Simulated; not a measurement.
Cu(hfac)(PH3) (C5H4CuF6O2P), relaxed as a singlet with RKS PBE-D4/def2-SVP, starting from the GFN2-xTB geometry. Force threshold 0.03 eV/Å.

The relaxation made no stability test and no search for a lower SCF solution.

Start:

```xyz
19

Cu   -0.270    0.640    1.599
O    -0.875   -1.012    0.787
C    -0.561   -1.268   -0.397
C    -1.084   -2.604   -0.962
F    -1.862   -3.254   -0.099
F    -0.073   -3.428   -1.285
F    -1.799   -2.421   -2.083
C     0.204   -0.521   -1.294
C     0.768    0.714   -0.975
C     1.573    1.363   -2.119
F     2.098    2.536   -1.772
F     0.808    1.573   -3.202
F     2.586    0.576   -2.516
O     0.713    1.363    0.093
H     0.366   -0.919   -2.283
P    -0.575    1.466    3.638
H    -0.600    0.644    4.745
H    -1.720    2.165    3.955
H     0.303    2.386    4.170
```

```csv
step,energy (eV),largest force component (eV/Å),SCF passes
1,-79511.9172,1.945,26
2,-79512.1125,0.879,23
3,-79512.1465,0.136,24
4,-79512.1479,0.048,25
5,-79512.1499,0.044,23
6 (rejected),-79512.1369,0.650,29
7,-79512.1532,0.132,23
8,-79512.1570,0.260,23
9,-79512.1597,0.249,23
10,-79512.1745,0.091,29
11,-79512.1774,0.100,23
12 (rejected),-79512.1473,0.897,29
13,-79512.1847,0.072,22
14,-79512.1890,0.233,23
15,-79512.1925,0.218,22
16,-79512.2030,0.013,22
17,-79512.2048,0.094,23
18 (rejected),-79512.1949,0.662,30
19,-79512.2080,0.106,23
20,-79512.2114,0.203,23
21,-79512.2133,0.156,23
22,-79512.2165,0.013,23
23 (rejected),-79512.2143,0.364,31
24,-79512.2184,0.033,23
25 (rejected),-79512.2181,0.222,23
26 (rejected),-79512.2183,0.090,23
27,-79512.2189,0.027,24
28,-79512.2197,0.019,23
```

Force components are those of the run's own axes.

End:

```tsv
atom	x (Å)	y (Å)	z (Å)
Cu1	-0.151	0.595	1.656
O2	-0.817	-1.037	0.768
C3	-0.595	-1.273	-0.459
C4	-1.200	-2.611	-0.944
F5	-2.524	-2.643	-0.690
F6	-0.624	-3.641	-0.286
F7	-1.026	-2.817	-2.269
C8	0.121	-0.490	-1.388
C9	0.744	0.731	-1.054
C10	1.537	1.470	-2.155
F11	1.121	2.749	-2.253
F12	1.407	0.896	-3.373
F13	2.852	1.483	-1.844
O14	0.762	1.327	0.066
H15	0.206	-0.852	-2.418
P16	-0.378	1.335	3.657
H17	-0.415	0.443	4.779
H18	-1.569	2.062	3.980
H19	0.549	2.271	4.225
```

By distances, no bond broke or formed. The bond that changes most is Cu1–P16, from 2.22 to 2.15 Å (atoms count from 1).

The force fell under the threshold at step 16, but the optimiser went on and released 0.017 eV more. No frequencies were taken in this run, so the end may be a saddle point.

Hardware: 2 threads of AMD EPYC 7R13 on a shared host and a share (18 GiB) of an NVIDIA H100 80GB HBM3. Wall time 98 s, peak host memory 0.9 GiB.
